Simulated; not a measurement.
Results of a calculation; reference values are marked as such.
Problem. Bk XLIV, 54 electrons, occupied as [Kr] 4d10 4f7 5p1 (not the ground configuration). Level of theory: Dirac Kohn-Sham, LDA (Slater exchange, Perdew-Wang correlation), spin-unpolarised, spherical densities, finite nucleus; open shells fill j = l - 1/2 first; Fermi nuclear charge, rms radius 5.82 fm (estimated from 0.836 A^(1/3) + 0.57 fm) (a radial shooting solver on a logarithmic mesh with Libxc functionals). Some entries of the table are withheld. Estimate them.

| orbital | occ. | eigenvalue (eV) | r(max) (bohr) | <1/r> (bohr^-1) |
|---|---|---|---|---|
| 1s1/2 | 2 | -133386.4 | 0.007368 | 134.9 |
| 2s1/2 | 2 | -26861.34 | 0.04474 | 34.56 |
| 2p1/2 | 2 | -26051.42 | 0.03138 | 34.59 |
| 2p3/2 | 4 | -21058.29 | 0.04099 | 24.24 |
| 3s1/2 | 2 | -8184.146 | 0.1265 | 12.55 |
| 3p1/2 | 2 | -7808.931 | 0.1165 | (1) |
| 3p3/2 | 4 | -6632.705 | 0.1354 | (2) |
| 3d3/2 | 4 | -6038.892 | 0.1035 | 9.623 |
| 3d5/2 | 6 | -5806.995 | 0.1085 | 9.102 |
| 4s1/2 | 2 | -3308.986 | 0.2759 | 5.601 |
| 4p1/2 | 2 | -3136.576 | 0.2706 | 5.511 |
| 4p3/2 | 4 | -2790.045 | 0.3037 | 4.572 |
| 4d3/2 | 4 | -2518.030 | (3) | (4) |
| 4d5/2 | 6 | -2452.125 | (5) | (6) |
| 4f5/2 | 6 | (7) | 0.2430 | 4.054 |
| 4f7/2 | 1 | (8) | 0.2466 | 3.987 |
| 5p1/2 | 1 | -1665.085 | 0.5246 | (9) |
| 5p3/2 | 0 | -1534.128 | 0.5737 | (10) |

Solution. 
(1) 3p1/2 <1/r> (bohr^-1): 12.47
(2) 3p3/2 <1/r> (bohr^-1): 9.727
(3) 4d3/2 r(max) (bohr): 0.2884
(4) 4d3/2 <1/r> (bohr^-1): 4.431
(5) 4d5/2 r(max) (bohr): 0.2973
(6) 4d5/2 <1/r> (bohr^-1): 4.251
(7) 4f5/2 eigenvalue (eV): -2108.437
(8) 4f7/2 eigenvalue (eV): -2088.875
(9) 5p1/2 <1/r> (bohr^-1): 2.891
(10) 5p3/2 <1/r> (bohr^-1): 2.532

The run behind this took 0.11 s on one thread of Arm Neoverse V2. The host was shared with other jobs.
